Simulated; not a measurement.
PBE exchange is replaced step by step with exact exchange (0 % is PBE, 25 % PBE0; no dispersion term), basis def2-SVP. System: C₁₂H₈F₆IP (relaxed from a model of dibenziodolium hexafluorophosphate, whose bonding it doesn't keep). Total charge 0; singlet. Geometry: PBE-D4/def2-SVP.

Geometry of the singlet:

Cartesian coordinates in Å:
```
F 2.7579 -0.6213 -2.6893
P 1.2014 -0.2296 -2.7606
F 1.6413 1.3057 -2.9804
F 1.7637 0.4490 -0.4613
F 0.8802 -0.6407 -4.2547
F -0.2543 0.3162 -2.3172
F 0.8596 -1.6070 -2.0042
C -1.1660 -3.4089 0.5171
C -2.0021 -2.4223 -0.0250
C -1.6675 -1.0717 0.1218
C -0.4985 -0.6723 0.8062
C 0.3170 -1.6837 1.3600
C -0.0078 -3.0414 1.2166
I 2.0415 -1.1931 2.4994
C 0.9388 1.3107 0.2168
C 1.2467 2.6674 0.1816
C 0.3994 3.5576 0.8589
C -0.7302 3.0719 1.5359
C -1.0154 1.6985 1.5389
C -0.1782 0.7768 0.8779
H -1.4123 -4.4753 0.4017
H -2.9128 -2.7048 -0.5736
H -2.2999 -0.2912 -0.3267
H 0.6421 -3.8105 1.6570
H 2.1295 3.0025 -0.3797
H 0.6230 4.6346 0.8490
H -1.3970 3.7685 2.0652
H -1.9001 1.3143 2.0684
```

In the def2 sets I takes a core potential; there is no spin–orbit coupling. In the singlet geometry the species has come apart into loosely held pieces.

```csv
exact exchange (%),HOMO (eV),LUMO (eV),gap (eV)
0,-5.77,-2.04,3.73
5,-5.98,-1.86,4.11
10,-6.18,-1.69,4.50
15,-6.39,-1.52,4.87
25,-6.81,-1.19,5.62
35,-7.23,-0.86,6.37
50,-7.86,-0.38,7.48
```

Time and hardware: 7 timed runs behind this (inputs of 28 atoms) took 3.1 to 7 s of wall time each (median 4.6 s), on one NVIDIA H100 GPU, with 2 threads of AMD EPYC 7R13. Among them: PBE-D4/def2-SVP single point, 3.1 s. The hosts and some GPUs were shared with other jobs. The program was a development build.
